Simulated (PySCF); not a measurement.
Cs (SMILES [Cs]), doublet (core potentials on Cs).

PySCF was given this input:
```python
from pyscf import gto, scf, dft

mol = gto.Mole()
mol.atom = '''
    Cs    0.000000    0.000000    0.000000
'''
mol.basis = 'def2-tzvp'
mol.ecp = {'Cs': 'def2-tzvp'}
mol.charge = 0
mol.spin = 1
mol.verbose = 4
mol.build()

mf = dft.UKS(mol)
mf.xc = 'b3lyp'
mf = mf.density_fit(auxbasis='def2-universal-jkfit')
mf.kernel()
```

Task: What does this run give for the number of basis functions, HOMO energy, <S^2>?

Result: 
```
Quantity                     Result
-------------------------  --------
number of basis functions        29
HOMO energy                -2.60 eV
<S^2>                         0.750
```

These values belong to the state on which the SCF converged, which isn't shown to be the lowest.
